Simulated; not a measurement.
`[NH2][GeH2][CH]=S` + `N[SiH](O)F` → `[NH2][GeH2][O][SiH](N)F` + `C=S`  (ligand exchange at a Ge–C bond)

Gas-phase electronic energies from the program, PBE0-D4/def2-TZVP geometries. CBS: MP2 limit from def2 TZ/QZ plus the TZ coupled-cluster correction, frozen cores. This one scheme is used for every species. Functionals use def2-TZVPP. For Ge outer-core shells are correlated without core-valence functions, which leaves a few kJ/mol of doubt a bond. Scalar relativity is left out up to krypton. One conformer a species, not always the lowest.

```json
{"level": "ωB97X-V", "ΔE (kJ/mol)": "-74.7"}
{"level": "PBE0", "ΔE (kJ/mol)": "-62.0"}
```

Problem. What does CCSD(T)/CBS give? (An estimate is asked.)

Solution. The calculation gave: -68.5 kJ/mol. The listed levels differ from it by -6.2, 6.5 kJ/mol.

Largest T1 diagnostic among the species: 0.016.

In def2-TZVPP, CCSD(T) changes the Hartree–Fock value by +11.0 kJ/mol (the triples alone add +1.2 kJ/mol) and MP2 changes it by +13.8 kJ/mol. The D4 term adds −5.7 kJ/mol with B3LYP and −3.6 kJ/mol with PBE0; it sums over pairs of atoms, weighted by their polarisabilities, and B3LYP, whose exchange is more repulsive, gets the larger term.

B3LYP here is the variant with VWN-RPA as its local correlation; programs differ in this.

CCSD(T)/CBS has its own doubt, a few kJ/mol and more with outer-core shells, so smaller differences from it don't rank the levels.

Wall-clock times of runs on species here (4 to 13 atoms): PBE0-D4/def2-TZVPP single point (4 runs), 0.6 to 5.5 s each on 2 to 4 threads, plus one NVIDIA H100 GPU for one of the runs; PBE0-D4/def2-TZVP relaxation (4 runs), 3.9 to 58 s each on 2 to 4 threads, plus one NVIDIA H100 GPU for one of the runs. They ran on various AMD EPYC and Arm Neoverse processors. The hosts and some GPUs were shared, so the times are rough. The program was a development build.
